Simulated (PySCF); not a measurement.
# Do core-level shifts follow atomic charges?

(EtZn-mu-OMe)2, C6H16O2Zn2 (singlet state).
Cartesian coordinates in Å at the PBE0-D3(BJ)/def2-SVP level; atoms count from 1:
```xyz
26
C6H16O2Zn2 angstrom
Zn    -1.3581   -0.2672    0.6823
C     -3.1965   -0.8155    1.0994
C     -4.0604   -1.1379   -0.1183
O      0.4752   -0.8658    0.9644
C      0.9615   -1.9312    1.7169
Zn     1.4250    0.5573    0.0288
C      3.2618    1.1023   -0.4016
C      3.8778    0.4064   -1.6138
O     -0.4096    1.1330   -0.2888
C     -0.8968    2.2881   -0.8944
H     -3.1516   -1.6877    1.7747
H     -3.6683   -0.0112    1.6913
H     -4.1658   -0.2713   -0.7920
H     -3.6384   -1.9571   -0.7237
H     -5.0834   -1.4477    0.1616
H      1.9480   -2.2686    1.3488
H      0.2829   -2.8032    1.6705
H      1.0840   -1.6690    2.7861
H      3.2666    2.1961   -0.5527
H      3.8888    0.9275    0.4906
H      3.3009    0.5893   -2.5354
H      4.9093    0.7477   -1.8139
H      3.9265   -0.6873   -1.4838
H     -1.8950    2.1211   -1.3396
H     -0.9950    3.1285   -0.1792
H     -0.2308    2.6292   -1.7083
```

Binding energies: PySCF 2.14.0, delta-SCF UKS SCAN, pcX-2 on the ionised atom (unc-x2c-TZVPall on a metal), pcseg-1 elsewhere, spin-free X2C. Charges: PBE0/pcSseg-1 (pcSseg-2 on Zn) ground-state density, for the ionised atom.

```csv
atom,environment,C 1s (eV),Mulliken (e),IAO (e),Hirshfeld (e),ESP (e)
C2,"carbon bonded to C, Zn and 2 H",289.32,-0.515,-0.762,-0.206,-0.276
C3,carbon bonded to C and 3 H,290.21,-0.286,-0.400,-0.130,+0.044
C5,carbon bonded to O and 3 H,291.90,+0.030,-0.177,-0.057,-0.391
```

Q: Give the correlation coefficient and slope of binding energy on charge for each scheme.

A: Mulliken: r = 1.00, slope 4.8 eV per e; Hirshfeld: r = 0.98, slope 17.3 eV per e; IAO: r = 0.95, slope 4.2 eV per e; ESP: r = -0.42, slope -2.5 eV per e. On 3 points no scheme stands out.

Q: The point-charge model writes a binding energy as kq + V + constant, with V the potential of the other atoms' charges at the site. What does it give with the Hirshfeld charges?

A: V = Σ 14.40 eV Å × q/r over all other atoms: +2.00 eV at C2, +0.77 eV at C3, +0.34 eV at C5. Fitting binding energy − V to q gives k = 28.5 eV per e and leaves an rms residual of 0.02 eV, against 0.20 eV for the fit on q alone. The model has no term for differences in relaxation between sites.

Geometry: PBE0-D3(BJ)/def2-SVP; no solvent, vibrations or thermal averaging. Metal 2p energies of this one-determinant scheme are less reliable than its 1s energies.

Of two timed runs behind this (inputs of 26 atoms), the shorter took 66 s of wall time and the longer 77 s, on 2 threads of AMD EPYC 9R45. Among them: PBE0/pcSseg-1 Zn:pcSseg-2 NMR shielding, 77 s. The hosts were shared with other jobs, which can slow a run.
